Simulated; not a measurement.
Results of a calculation; reference values are marked as such.
Polarisability of the germanium ion Ge2+, [Ar] 3d10 4s2, at imaginary frequency. Code: a radial shooting solver on a logarithmic mesh with Libxc functionals. Model: scalar-relativistic Kohn-Sham, LDA (Slater exchange, Perdew-Wang correlation), spin-unpolarised, spherical densities, finite nucleus; Fermi nuclear charge, rms radius 4.0742 fm. Response by self-consistent Sternheimer equations with the Hartree and adiabatic LDA kernel, the relativistic mass of each level held fixed and spin-orbit coupling left out.

w (hartree)  alpha1(iw) (bohr^3)  alpha2(iw) (bohr^5)
0.00266                    9.853                28.85
0.0143                     9.844                28.84
0.0360                     9.793                28.79
0.0697                     9.634                28.62
0.118                      9.251                28.21
0.186                      8.499                27.31
0.280                      7.276                25.58
0.413                      5.673                22.62
0.605                      4.010                18.22
0.892                      2.619                12.88
1.35                       1.622                7.790
2.12                      0.9579                3.993
3.59                      0.5157                1.716
6.94                      0.2209               0.5740
17.5                     0.05411               0.1117

Static values: alpha1 = 9.853 bohr^3 (1.460 angstrom^3; uncoupled 17.14), alpha2 = 28.85 bohr^5, alpha3 = 158.2 bohr^7. C6 = 37.93, C8 = 680.4, triple-dipole C9 = 262.5 atomic units. One-pole (London) frequency 4 C6 / (3 alpha1^2) = 0.521 hartree, against 1.089 for minus the highest occupied eigenvalue.

Cost: the run behind this took 0.36 s on one thread (processor not recorded).
